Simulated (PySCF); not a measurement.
## Substituent effects on chemical shifts

Parent skeleton `[S-:1][CH:2]1[CH2:3][CH2:4]1`; one hydrogen on atom 2 is replaced by X. Hydrogens on one atom are averaged.

[PySCF: GIAO PBE0/pcSseg-1 shieldings; structure optimised with GFN2-xTB; averaged over atoms made equivalent by symmetry, fast rotation or ring inversion; one computed conformer; relativity neglected; isolated molecule]

Scale: CS2 for $^{33}$S (σref 503.73); $^{13}$C (σref 186.93), $^{1}$H (σref 31.72) vs TMS (reference shieldings calculated alike).

Parent (X = H): S1 -105.7, C2 21.8, C3/C4 15.5, H(C3)/H(C4) -0.39 ppm. Effects are Δδ = δ(X) − δ(H), positive for deshielding.

**Question.** Order these by the shift of S1, most shielded first.
A. X = allyl
B. X = 2-thienyl
C. X = C(S)CH3
D. X = cBu
E. X = cPr

**Answer.** D (-40.7 ppm), A (+28.4 ppm), B (+53.4 ppm), E (+80.9 ppm), C (+212.9 ppm).

**Question.** Order these by the shift of C2, most shielded first.
A. X = C(S)CH3
B. X = allyl
C. X = cPr

**Answer.** C (+6.5 ppm), B (+9.2 ppm), A (+28.6 ppm).

**Question.** Order these by the shift of C3/C4, most shielded first.
A. X = 2-thienyl
B. X = C(S)CH3
C. X = allyl
D. X = cPr

**Answer.** B (+2.9 ppm), D (+4.7 ppm), C (+8.1 ppm), A (+23.0 ppm).

Timing: 6 timed runs behind this (PBE0/pcSseg-1 NMR shielding; inputs of 9 to 19 atoms) took 4.8 to 75 s of wall time each (median 39 s), on one thread of various AMD EPYC, Arm Neoverse and Intel Xeon processors (where recorded). Some hosts were shared with other jobs, which can slow a run.
